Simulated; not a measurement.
Cost and result for the atomization energy of C2H6BrNSi, SMILES `C=C(Br)N[SiH3]` (11 atoms, 10 bonds).

```xyz
11

C    -0.932    0.237    1.416
C    -0.519    0.963    0.380
Br   -1.127    2.753    0.184
N     0.312    0.559   -0.635
Si    0.839   -1.078   -0.886
H    -0.563   -0.773    1.558
H    -1.634    0.629    2.134
H     0.645    1.293   -1.236
H     1.667   -1.571    0.246
H     1.646   -1.037   -2.129
H    -0.334   -1.975   -1.031
```

Charge 0, multiplicity 1. Correlated methods include outer-core shells of Br, which these sets cover unevenly. Scalar relativity is left out up to krypton. The geometry is a stationary point of PBE0-D4/def2-TZVP. It is one conformer, not always the lowest. Program: an electronic-structure code. All runs use 4 threads of an Arm Neoverse V1 on a shared host. Times are those of one run each, without the atoms' runs, and a repeat can differ threefold. Electronic energies, without spin–orbit coupling; frozen cores. CCSD(T)/CBS adds CCSD(T) − MP2 in def2-TZVPP to the MP2 limit, and its time is that of the two runs behind it. T1 = 0.010. With those shells the extrapolation isn't a true limit. B3LYP takes the VWN-RPA correlation (the form of Gaussian; ORCA's B3LYP/G).

CCSD(T)/CBS is a level of theory with its own doubt, some kJ/mol a heavy atom from the limit and from the frozen cores, so smaller differences don't rank the functionals.

| level | functions | wall time |
| --- | --- | --- |
| PBE-D4/def2-TZVPP (with forces) | 267 | 3.4 s |
| PBE0-D4/def2-TZVPP | 267 | 4.9 s |
| r2SCAN-D4/def2-TZVPP (with forces) | 267 | 7 s |
| B3LYP-D4/def2-TZVPP (with forces) | 267 | 8 s |
| B2PLYP/def2-TZVPP | 267 | 8.5 s |
| ωB97X-V/def2-TZVPP | 267 | 12 s |
| ωB97M-V/def2-TZVPP (with forces) | 267 | 18 s |
| MP2/def2-QZVPP | 510 | 38 s |
| CCSD(T)/def2-TZVPP | 267 | 5.9 min |
| CCSD(T)/CBS(def2) | – | 6.5 min |

**Question.** What atomization energy does each give, and how far from CCSD(T)/CBS? (Best estimate.)

**Answer.** The program gave:
```json
{"level": "PBE-D4/def2-TZVPP (with forces)", "atomization (kcal/mol)": "948.0", "difference from CCSD(T)/CBS": "20.1", "per bond": "2.0"}
{"level": "PBE0-D4/def2-TZVPP", "atomization (kcal/mol)": "930.4", "difference from CCSD(T)/CBS": "2.5", "per bond": "0.2"}
{"level": "r2SCAN-D4/def2-TZVPP (with forces)", "atomization (kcal/mol)": "928.9", "difference from CCSD(T)/CBS": "1.0", "per bond": "0.1"}
{"level": "B3LYP-D4/def2-TZVPP (with forces)", "atomization (kcal/mol)": "929.6", "difference from CCSD(T)/CBS": "1.7", "per bond": "0.2"}
{"level": "B2PLYP/def2-TZVPP", "atomization (kcal/mol)": "917.1", "difference from CCSD(T)/CBS": "-10.8", "per bond": "-1.1"}
{"level": "ωB97X-V/def2-TZVPP", "atomization (kcal/mol)": "930.6", "difference from CCSD(T)/CBS": "2.7", "per bond": "0.3"}
{"level": "ωB97M-V/def2-TZVPP (with forces)", "atomization (kcal/mol)": "929.3", "difference from CCSD(T)/CBS": "1.4", "per bond": "0.1"}
{"level": "MP2/def2-QZVPP", "atomization (kcal/mol)": "931.2", "difference from CCSD(T)/CBS": "3.3", "per bond": "0.3"}
{"level": "CCSD(T)/def2-TZVPP", "atomization (kcal/mol)": "900.7", "difference from CCSD(T)/CBS": "-27.2", "per bond": "-2.7"}
{"level": "CCSD(T)/CBS(def2)", "atomization (kcal/mol)": "927.9", "difference from CCSD(T)/CBS": "0.0", "per bond": "0.0"}
```

The D4 term adds +10.7 kcal/mol with B3LYP and +5.6 kcal/mol with PBE0; it sums over pairs of atoms, weighted by their polarisabilities, and B3LYP, whose exchange is more repulsive, gets the larger term. From PBE to PBE0 (25 % exact exchange), in def2-TZVPP and without D4, the atomization energy moves by −16.6 kcal/mol: exact exchange takes away binding that semilocal exchange gives to molecules. In def2-TZVPP, CCSD(T) changes the Hartree–Fock value by +242.5 kcal/mol (the triples alone add +15.9 kcal/mol) and MP2 changes it by +256.8 kcal/mol; breaking electron pairs costs correlation energy, which Hartree–Fock lacks.
